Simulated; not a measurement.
Values are calculated unless marked as measured or tabulated.
How relativity changes the ionisation of the hassium ion Hs3+ ([Rn] 5f14 6d4 7s1) to Hs4+ ([Rn] 5f14 6d4). Spin-unpolarised spherical Kohn-Sham, LDA (Slater exchange, Perdew-Wang correlation), point nucleus unless stated (finite: rms radius 5.9666 fm), a radial shooting solver on a logarithmic mesh with Libxc functionals. A level marked "c x" has the speed of light scaled by that factor and shares open shells by 2j + 1; other Dirac levels either fill j = l - 1/2 first or share by 2j + 1.

| level | E(Hs3+) (hartree) | E(Hs4+) (hartree) | IE (eV) | HOMO | <r> HOMO (bohr) |
|---|---|---|---|---|---|
| non-rel. | -37544.8541 | -37543.7205 | 30.846 | 7s | 2.843 |
| scalar-rel. | -42602.2858 | -42600.8701 | 38.523 | 7s | 2.361 |
| scalar-rel., finite nucleus | -42502.9446 | -42501.5349 | 38.359 | 7s | 2.369 |
| Dirac, 2j+1 shares | -42941.6997 | -42940.2866 | 38.451 | 6d5/2 | 1.852 |
| Dirac, low j first | -42941.9198 | -42940.5203 | 38.084 | 7s1/2 | 2.379 |
| Dirac, 2j+1 shares, finite nucleus | -42838.5468 | -42837.1397 | 38.289 | 6d5/2 | 1.851 |
| Dirac, c x 1.25 | -40446.5112 | -40445.2341 | 34.752 | 7s1/2 | 2.571 |
| Dirac, c x 5 | -37692.6523 | -37691.5118 | 31.034 | 7s1/2 | 2.828 |
| Dirac, c x 10 | -37581.4896 | -37580.3543 | 30.893 | 7s1/2 | 2.839 |

NIST Atomic Spectra Database: 37.7 eV (semi-empirical). The relativistic part of the total energy of Hs3+ is -5294 hartree (Dirac, 2j+1 shares, finite nucleus), 14 % of the non-relativistic value. Spin polarisation and multiplet splitting of open shells are left out at every level.

Beside tabulated values, note that relativity, absent from the non-relativistic runs, is large for the heavy elements, and spin-unpolarised runs miss the spin-polarisation part of the exchange energy of open shells, and scalar-relativistic runs lack spin-orbit coupling.

Time and hardware: 18 timed runs behind this needed 0.11 to 0.21 s of wall time each (median 0.19 s), on one thread (processor not recorded).
